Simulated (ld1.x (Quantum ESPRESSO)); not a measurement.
## Which change was made? (Pu, PAW)

Pu, PAW, made with ld1.x (Quantum ESPRESSO) 7.5 (PBEsol, scalar-relativistic). Core [Xe] 4f14 5d10, reference 5f5 6s2 6p6 6d0 7s0 7p0 (charge +3). Waves: 6s (bound): rcut 1.85, rcutus 2.35 bohr; 7s (bound, empty): rcut 1.85, rcutus 2.35 bohr; 6p (bound): rcut 2.15, rcutus 2.35 bohr; 7p (bound, empty): rcut 2.15, rcutus 2.35 bohr; 6d (bound, empty): rcut 2.40, rcutus 2.60 bohr; 6d channel at 3.3 Ry: rcut 2.40, rcutus 2.60 bohr; 5f (bound): rcut 1.45, rcutus 1.80 bohr; 5f channel at 0.45 Ry: rcut 1.45, rcutus 1.80 bohr. Local part: all-electron potential smoothed inside 2.00 bohr (lloc = -2). Core correction: Bessel-smoothed model core, default radius (core density twice the valence density). Augmentation charge: BESSEL, radius 1.55 bohr.

Cutoffs, loose and tight: the cutoffs (Ry, on a coarse ladder) from which the occupation-weighted sum of valence levels, in a spherical-Bessel basis at the reference potential, stays within 10 and 1 mRy of its value at 400 Ry. They do not see the model core or the augmentation charge, which bear on the density cutoff. Test errors are all-electron minus pseudo excitation energies from the reference, over the configurations 5f6 6s2 6p6 6d0 7s2 7p0; 5f6 6s2 6p6 6d0 7s1 7p0; 5f6 6s2 6p6 6d0 7s0 7p0; 5f5 6s2 6p6 6d1 7s1 7p0; 5f6 6s2 6p5 6d0 7s2 7p0; 5f6 6s2 6p6 6d0 7s0 7p1; 5f6 6s2 6p6 6d0.5 7s1.5 7p0; variants that change the core or the reference have their own tests. The largest error is taken over the tests solved by every variant that gives reliable tests at all, those not shown here included: 5f5 6s2 6p6 6d1 7s1 7p0; 5f6 6s2 6p6 6d0 7s0 7p0; 5f6 6s2 6p6 6d0 7s0 7p1; 5f6 6s2 6p6 6d0 7s1 7p0; 5f6 6s2 6p6 6d0 7s2 7p0; 5f6 6s2 6p6 6d0.5 7s1.5 7p0.

The base gives: outcome: generated, overlap not positive; bound ghosts: not determined (overlap not positive); largest test error (meV): +36.

Task: After one change the result is: outcome: generated, overlap not positive; bound ghosts: not determined (overlap not positive); largest test error (meV): +48. Which change was it?
A. waves 5f (bound): rcut 1.45, rcutus 2.46 bohr; 5f channel at 0.45 Ry: rcut 1.45, rcutus 2.46 bohr
B. local potential all-electron potential smoothed inside 2.50 bohr (lloc = -2)
C. core correction Bessel-smoothed model core inside 2.22 bohr

Result: A. The others give: local potential all-electron potential smoothed inside 2.50 bohr (lloc = -2) → outcome: generated; cutoff, loose: 45 Ry; cutoff, tight: 70 Ry; bound ghosts: none; largest test error (meV): -60 | core correction Bessel-smoothed model core inside 2.22 bohr → outcome: generated, overlap not positive; bound ghosts: not determined (overlap not positive); largest test error (meV): -57. A file whose overlap is not positive is unfit for use, and its test errors describe a broken file.

Cost: 4 timed runs behind this needed 2.9 to 8.1 s of wall time each, on one thread (processor not recorded).
